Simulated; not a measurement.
Species: P I. Configuration: [Ne] 3s2 3p3. All-electron calculation, Dirac Kohn-Sham, PBE, spin-unpolarised, spherical densities, point nucleus; open shells are shared between the two j in proportion to 2j + 1. Program: a radial shooting solver on a logarithmic mesh with Libxc functionals.

Normalised radial functions P(r) = r R(r) (large component), r in bohr:

| r | 1s1/2 | 2s1/2 | 3s1/2 |
|---|---|---|---|
| 0.00381 | 0.4133 | 0.1121 | 0.0335 |
| 0.004883 | 0.5204 | 0.1411 | 0.0421 |
| 0.006257 | 0.6522 | 0.1768 | 0.0528 |
| 0.008018 | 0.8128 | 0.2202 | 0.0657 |
| 0.01027 | 1.0054 | 0.2720 | 0.0812 |
| 0.01317 | 1.2319 | 0.3327 | 0.0993 |
| 0.01687 | 1.4912 | 0.4014 | 0.1198 |
| 0.02162 | 1.7773 | 0.4760 | 0.1420 |
| 0.02771 | 2.0767 | 0.5512 | 0.1643 |
| 0.03551 | 2.3660 | 0.6182 | 0.1840 |
| 0.0455 | 2.6103 | 0.6633 | 0.1970 |
| 0.05831 | 2.7642 | 0.6671 | 0.1972 |
| 0.07472 | 2.7788 | 0.6057 | 0.1773 |
| 0.09575 | 2.6149 | 0.4544 | 0.1299 |
| 0.1227 | 2.2629 | 0.1963 | 0.0498 |
| 0.1572 | 1.7613 | -0.1659 | -0.0613 |
| 0.2015 | 1.1992 | -0.5965 | -0.1899 |
| 0.2582 | 0.6899 | -1.0206 | -0.3075 |
| 0.3309 | 0.3206 | -1.3348 | -0.3724 |
| 0.424 | 0.1138 | -1.4440 | -0.3409 |
| 0.5433 | 0.0287 | -1.3127 | -0.1879 |
| 0.7018 | 0.0044 | -0.9825 | 0.0826 |
| 0.8994 | 0.0004 | -0.6020 | 0.3911 |
| 1.153 | 0.0000 | -0.2898 | 0.6538 |
| 1.477 | 0.0000 | -0.1049 | 0.7870 |
| 1.893 | 0.0000 | -0.0266 | 0.7460 |
| 2.425 | 0.0000 | -0.0043 | 0.5671 |
| 3.108 | 0.0000 | -0.0004 | 0.3437 |
| 3.983 | 0.0000 | 0.0000 | 0.1627 |
| 5.104 | 0.0000 | 0.0000 | 0.0581 |
| 6.54 | 0.0000 | 0.0000 | 0.0147 |
| 8.381 | 0.0000 | 0.0000 | 0.0024 |

1s1/2: eigenvalue -2084.0 eV, 0 radial nodes, <r> = 0.104 bohr, 90 % of the charge inside 0.185 bohr. 2s1/2: eigenvalue -173.97 eV, 1 radial node at r = 0.141 bohr, <r> = 0.520 bohr, 90 % of the charge inside 0.817 bohr. 3s1/2: eigenvalue -13.969 eV, 2 radial nodes at r = 0.138, 0.654 bohr, <r> = 1.90 bohr, 90 % of the charge inside 2.89 bohr.

The calculation behind this took 0.08 s (wall time) on one thread (processor not recorded).
